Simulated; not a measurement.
Reactions of CH3ClFGaO, SMILES `O[CH2][Ga]([F])[Cl]`.

Isolated molecules relaxed with PBE0-D4/def2-TZVP; ΔE leaves out vibrations. CBS: MP2 limit from def2 TZ/QZ plus the TZ coupled-cluster correction, frozen cores. This one scheme is used for every species. For Br, Ga outer-core shells are correlated without core-valence functions, which leaves a few kJ/mol of doubt a bond. Scalar relativity is left out up to krypton. Each species was taken in one conformer, which may not be the lowest.

(1) Order these by ΔE at CCSD(T)/CBS, lowest first. (Best estimate.)
A. `O[CH2][Ga]([F])[Cl]` + `C=C(O)Br` → `[F][Ga]([Cl])[Br]` + `C=C(O)CO`
B. `O[CH2][Ga]([F])[Cl]` + `[OH][Al-]1([Cl])[O]C(C(F)(F)F)=CC(C(F)(F)F)=[O+]1` → `FC(F)(F)C1=CC(C(F)(F)F)=[O+][Ga-]([F])([Cl])[O]1` + `O[CH2][Al]([OH])[Cl]`
C. `O[CH2][Ga]([F])[Cl]` + `C[SiH3]` → `C[SiH2][Ga]([F])[Cl]` + CH₃OH
D. `O[CH2][Ga]([F])[Cl]` + H₂O → `[OH][Ga]([F])[Cl]` + CH₃OH
E. `O[CH2][Ga]([F])[Cl]` + `PS` → `OCSP` + `[F][GaH][Cl]`

Largest T1 diagnostic: 0.015, for `FC(F)(F)C1=CC(C(F)(F)F)=[O+][Ga-]([F])([Cl])[O]1`.

## Answers

(1) A (-1.88 eV), D (-0.64 eV), C (-0.53 eV), E (+0.15 eV), B (+1.03 eV).

Wall times of runs on species here: PBE0-D4/def2-TZVP vibrational analysis (11 runs), 0.8 s to 4.5 min each. They ran on 2 to 4 threads of various AMD EPYC, Arm Neoverse and Intel Xeon processors (where recorded), plus one NVIDIA H100 GPU for one of the runs. Some shared hosts and GPUs; development build.
